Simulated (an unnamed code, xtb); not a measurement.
One start relaxed at several levels (xtb for GFN2-xTB, else the unnamed code in def2-TZVP; the unnamed code runs restricted): SiCl2(OH)2, start shape: trigonal monopyramidal, O at the apex.

```xyz
7

Si    -0.2137    -0.5760    -0.3960
O      0.3620     0.6444     0.8885
H      0.5350     0.2662     1.7648
O     -0.3121     0.7946    -1.6541
H     -0.0620     1.6721    -1.3248
Cl    -1.9983    -1.0661     0.8694
Cl     1.6891    -1.7351    -0.1477
```
Charge 0, spin multiplicity 1.

The start has about Cs symmetry, which a relaxation tends to keep; saddle points are then followed down their imaginary modes, and whether a run stops on one can hang on numerical noise. Bonds are judged by distance (1.2 times the sum of covalent radii, 1.32 for bridging hydrogen, 1.5 where pieces are held stiffly; atoms across a flat four-ring of two O, N, S or halogen bridges, and doubly bridged s-block atoms, are not joined).

```csv
level,first stationary point,lowering from it (kcal/mol),final structure,point group,Cl–Si bonds (Å),O–Si bonds (Å),O–H bonds (Å),lowest mode (cm⁻¹),"rough cost (core-s, shared machine)"
GFN2-xTB,"first-order saddle, 104i cm⁻¹",0.1,"same bonds, tetrahedral",C1,1.997 to 2.019,1.610 to 1.622,0.954 to 0.955,121,-
B3LYP (VWN5)-D3(BJ),"first-order saddle, 151i cm⁻¹",0.3,"same bonds, tetrahedral",C1,2.037 to 2.056,1.619 to 1.626,0.961 to 0.962,126,800
```
